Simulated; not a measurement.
The numbers below are computed, except where a source is named.
Isoelectronic series with 2 electrons, each ion in its NIST ground configuration. Code: a radial shooting solver on a logarithmic mesh with Libxc functionals. Model: scalar-relativistic Kohn-Sham, PBE, spin-polarised, spherical densities, point nucleus. Total energies (hartree) and orbital eigenvalues (hartree):

ion    configuration  E (hartree)         1s
Eu61+           [He]   -4161.0739  -2043.636
Tb63+           [He]   -4448.9748  -2186.170
Ho65+           [He]   -4748.5749  -2334.526
Tm67+           [He]   -5060.1988  -2488.863
Lu69+           [He]   -5384.1974  -2649.356
Ta71+           [He]   -5720.9498  -2816.191
Re73+           [He]   -6070.8669  -2989.571
Ir75+           [He]   -6434.3945  -3169.717
Au77+           [He]   -6812.0174  -3356.868
Tl79+           [He]   -7204.2637  -3551.284
Bi81+           [He]   -7611.7107  -3753.251
At83+           [He]   -8034.9903  -3963.079
Fr85+           [He]   -8474.7972  -4181.112
Ac87+           [He]   -8931.8965  -4407.728

Time and hardware: 14 timed runs behind this took 0.04 to 0.05 s of wall time each (median 0.04 s), on one thread (processor not recorded).
